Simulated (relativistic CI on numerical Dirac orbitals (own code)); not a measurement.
# Slater and spin-orbit integrals, Mt16+

Computed by Dirac-Coulomb-Breit CI, orbitals from a KLI potential per configuration, QED by a radiative potential, unscaled Slater integrals (own radial code, finite nucleus).

Slater integrals F^k, G^k are unscaled and averaged over j, outside the closed core [Xe] 4f14 5d10 6p6; ζ comes from projecting the Hamiltonian with its Breit term on Σ l·s of the shell.

- 5f7 6s2: F^2(5f,5f) = 147450, F^4(5f,5f) = 99550, F^6(5f,5f) = 74530, ζ(5f) = 13428 cm⁻¹; <r>(5f) = 0.6926, <r^2>(5f) = 0.5486 (bohr units).
- 5f9: F^2(5f,5f) = 146040, F^4(5f,5f) = 98520, F^6(5f,5f) = 73716, ζ(5f) = 13083 cm⁻¹; <r>(5f) = 0.6993, <r^2>(5f) = 0.5595 (bohr units).
- 5f8 6s: F^2(5f,5f) = 146750, F^4(5f,5f) = 99036, F^6(5f,5f) = 74124, ζ(5f) = 13255, G^3(5f,6s) = 59145 cm⁻¹; <r>(5f) = 0.6959, <r^2>(5f) = 0.554, <r>(6s) = 0.9145, <r^2>(6s) = 0.9274 (bohr units).

Averages of the first 6 configurations, taken without configuration mixing, which lowers the lowest level and can move excited configurations by several eV; other configurations of the list can lie among them:

| Configuration | Parity | States | Average energy above the lowest level (eV) |
| --- | --- | --- | --- |
| 5f7 6s2 | odd | 3432 | 23.8 |
| 5f9 | odd | 2002 | 118.0 |
| 5f8 6s | even | 6006 | 69.7 |
| 5f6 6s2 7s | even | 6006 | 177.9 |
| 5f5 6s2 7s2 | odd | 2002 | 341.2 |
| 5f7 7s2 | odd | 3432 | 424.6 |

Cost: the run behind this took 1.7 s on one thread (processor not recorded).
